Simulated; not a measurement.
Reactions of `CC[O][GaH][F]`.

Isolated molecules relaxed with PBE0-D4/def2-TZVP; ΔE leaves out vibrations. CBS: MP2 limit from def2 TZ/QZ plus the TZ coupled-cluster correction, frozen cores. This one scheme is used for every species. Functionals use def2-TZVPP. B3LYP here is the variant with VWN-RPA as its local correlation; programs differ in this. def2 core potentials past Kr. For Ga, Te outer-core shells are correlated without core-valence functions, which leaves a few kJ/mol of doubt a bond. Scalar relativity is left out up to krypton. Each species was taken in one conformer, which may not be the lowest. Close contacts that the SMILES don't draw, and that count in the energies: Ga···O 2.12 Å in `OC[O][GaH][F]`; Ga···F 2.19 Å in `FC[O][GaH][F]`.

```json
{"reaction": "`CC[O][GaH][F]` + H₂O → `OC[O][GaH][F]` + CH₄", "ωB97X-V (eV)": "-0.22", "B3LYP-D4 (eV)": "-0.15", "MP2/CBS(def2) (eV)": "-0.08", "PBE-D4 (eV)": "-0.15"}
{"reaction": "`CC[O][GaH][F]` → `[F][GaH2]` + `CC=O`", "ωB97X-V (eV)": "1.53", "B3LYP-D4 (eV)": "1.42", "MP2/CBS(def2) (eV)": "1.68", "PBE-D4 (eV)": "1.44"}
{"reaction": "`CC[O][GaH][F]` → `C[O][Ga]([CH3])[F]`", "ωB97X-V (eV)": "-0.17", "B3LYP-D4 (eV)": "-0.20", "MP2/CBS(def2) (eV)": "-0.27", "PBE-D4 (eV)": "-0.20"}
{"reaction": "`CC[O][GaH][F]` + H–F → `FC[O][GaH][F]` + CH₄", "ωB97X-V (eV)": "-0.08", "B3LYP-D4 (eV)": "-0.03", "MP2/CBS(def2) (eV)": "0.17", "PBE-D4 (eV)": "-0.01"}
{"reaction": "`CC[O][GaH][F]` + `CSS` → `CS[S][GaH][F]` + `CCO`", "ωB97X-V (eV)": "-0.19", "B3LYP-D4 (eV)": "-0.24", "MP2/CBS(def2) (eV)": "-0.24", "PBE-D4 (eV)": "-0.30"}
{"reaction": "`CC[O][GaH][F]` → `[OH][GaH][F]` + `C=C`", "ωB97X-V (eV)": "0.87", "B3LYP-D4 (eV)": "0.71", "MP2/CBS(def2) (eV)": "0.73", "PBE-D4 (eV)": "0.81"}
{"reaction": "`CC[O][GaH][F]` + `[SiH3][TeH]` → `CC[Te][SiH3]` + `[OH][GaH][F]`", "ωB97X-V (eV)": "-0.34", "B3LYP-D4 (eV)": "-0.37", "MP2/CBS(def2) (eV)": "-0.63", "PBE-D4 (eV)": "-0.42"}
{"reaction": "`CC[O][GaH][F]` + H–F → `[F][GaH][F]` + `CCO`", "ωB97X-V (eV)": "-0.30", "B3LYP-D4 (eV)": "-0.25", "MP2/CBS(def2) (eV)": "-0.15", "PBE-D4 (eV)": "-0.25"}
{"reaction": "`CC[O][GaH][F]` → `C[CH2][Ga]([OH])[F]`", "ωB97X-V (eV)": "-0.62", "B3LYP-D4 (eV)": "-0.62", "MP2/CBS(def2) (eV)": "-0.84", "PBE-D4 (eV)": "-0.67"}
{"reaction": "`CC[O][GaH][F]` + `CC(C)N` → `CC(C)[NH][GaH][F]` + `CCO`", "ωB97X-V (eV)": "0.19", "B3LYP-D4 (eV)": "0.18", "MP2/CBS(def2) (eV)": "0.12", "PBE-D4 (eV)": "0.15"}
```

Task: Give the CCSD(T)/CBS values in the same order. (Estimate.)

Result: the program gave: -0.13, 1.58, -0.24, 0.09, -0.23, 0.68, -0.50, -0.18, -0.76, 0.13 eV.

Largest T1 diagnostic: 0.015, for `[OH][GaH][F]`.

Wall-clock times of runs on species here (2 to 15 atoms): PBE-D4/def2-TZVPP single point (20 runs), 0.2 to 8.5 s each on 2 to 4 threads, plus one NVIDIA H100 GPU for one of the runs; B3LYP-D4/def2-TZVPP single point (20 runs), 0.25 to 15 s each on 2 to 4 threads, plus one NVIDIA H100 GPU for one of the runs; PBE0-D4/def2-TZVP relaxation (20 runs), 0.76 s to 3 min each on 2 to 4 threads, plus one NVIDIA H100 GPU for 2 of the runs; PBE0-D4/def2-TZVP vibrational analysis (19 runs), 0.8 s to 5.2 min each on 2 to 4 threads, plus one NVIDIA H100 GPU for one of the runs. They ran on various AMD EPYC, Arm Neoverse and Intel Xeon processors (where recorded). Some hosts and some GPUs were shared, so the times are rough. The program was a development build.
